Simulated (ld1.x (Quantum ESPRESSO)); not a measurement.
**Plane-wave convergence, TM semilocal potential for Mo**

Mo, norm-conserving Troullier–Martins (semilocal form), made with ld1.x (Quantum ESPRESSO) 7.5 (PBEsol, scalar-relativistic). Core [Kr], reference 4d5.5 5s0.5 5p0. Waves: 5s (bound): rc 2.15 bohr; 4d (bound): rc 2.30 bohr; 5p (bound, empty): rc 4.20 bohr. Local part: the p channel. Core correction: none.

The pseudo-atom Hamiltonian at the reference potential is diagonalised in spherical Bessel functions j_l(qr) that vanish at 20 bohr, with q² up to the cutoff. All-electron valence levels (Ry): 5s -0.2769, 4d -0.2190, 5p -0.0616.

Problem. How do the lowest levels (Ry) of each channel move with the cutoff, and are there ghosts?

Solution.

```
cutoff (Ry)     s #1    s #2     d #1    d #2     p #1    p #2  Σ f·Δε (mRy)
          8  -0.2542  0.0127   0.0273  0.0840  -0.0615  0.0527        1365.9
         12  -0.2696  0.0106  -0.0426  0.0636  -0.0615  0.0527         973.5
         18  -0.2753  0.0097  -0.1586  0.0580  -0.0615  0.0527         333.0
         30  -0.2763  0.0096  -0.2157  0.0567  -0.0615  0.0527          18.2
         40  -0.2765  0.0096  -0.2189  0.0567  -0.0615  0.0527           0.6
         50  -0.2767  0.0095  -0.2189  0.0567  -0.0615  0.0527           0.3
        400  -0.2769  0.0095  -0.2190  0.0567  -0.0615  0.0527           0.0
```

Result: no extra level below or beside the all-electron valence levels (s, d, p tested); the semilocal form is local in each channel, so this says nothing of the separable form that plane-wave codes build from it; 10 mRy is reached at 35 Ry and 1 mRy at 40 Ry.

Its largest configuration-test error is -327 meV.

The calculation behind this took 3 s of wall time on one thread (processor not recorded).
